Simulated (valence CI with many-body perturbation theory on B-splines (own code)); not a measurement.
# Sensitivity of CI+MBPT for Cn⁷¹⁺

Computed by valence CI with perturbative core correlation (CI+MBPT): five valence electrons over a frozen Dirac-Fock core [Kr], radial functions for each j: 6 s, 6 p, 5 d, 5 f, 1 g, with the one-electron correlation potential Σ1 (screened to all orders), the two-electron term Σ2, the three-electron term Σ3, Breit, model QED; selected single and double excitations, second order for the rest, scaled by the run's own slope (own B-spline code, finite nucleus).

The last digits are not significant, and no measured levels were compared; by estimate large intervals hold to a few tenths of a per cent, small ones and those within an open d or f shell to about a per cent. The list stops below the first excitations out of the core. Only levels of the ground parity were solved; by the run's estimate the other parity begins above the list, which can be wrong where configurations are misplaced. The start configuration was taken from a lighter ion of the sequence.

The reference run has the lowest level (4d3/2^4 4d5/2) J=5/2 and an ionisation energy of 5328.53 eV. Its largest variational space holds 10000 state functions.

Levels are named by their leading jj configuration (3d3/2^4 stands for four electrons in 3d with j = 3/2), which in mixed levels can hold well under half, so a name can repeat and another be missing. Letters in brackets count levels of one name in rising energy.

Changed runs:
A. cutoff of virtual states (hartree) 25088 → 9630
B. natural orbitals for correlation on → off
C. cutoff of virtual states (hartree) 25088 → 19260
D. factor on the speed of light 1 → 1.1 (bad on purpose)

Excitation energies of the reference run in cm⁻¹, and shifts in cm⁻¹:

```csv
Level,Reference,A,B,C,D
(4d3/2^3 4d5/2^2) J=5/2 [a],1188010,-14,-657,-2.1,-230613
(4d3/2^3 4d5/2^2) J=7/2 [a],1249680,-14,-361,-2.0,-229856
(4d3/2^3 4d5/2^2) J=11/2,1261000,-14,-548,-2.0,-228859
(4d3/2^3 4d5/2^2) J=3/2 [a],1261410,-14,-200,-2.0,-230597
(4d3/2^3 4d5/2^2) J=9/2,1292080,-14,-226,-2.0,-230007
(4d3/2^3 4d5/2^2) J=5/2 [b],1315700,-14,+84,-2.1,-230735
(4d3/2^3 4d5/2^2) J=7/2 [b],1336770,-14,+74,-2.0,-230551
(4d3/2^3 4d5/2^2) J=1/2,1346680,-14,+294,-2.1,-232741
(4d3/2^3 4d5/2^2) J=3/2 [b],1448630,-14,+979,-2.1,-232760
Ionisation energy (eV),5328.53,-0.0026,-0.23,-0.00024,+3.75
```

Cost: 5 timed runs behind this needed 40 to 46 s of wall time each (median 42 s), on one thread of Arm Neoverse V2. The hosts were shared, so the times are rough.
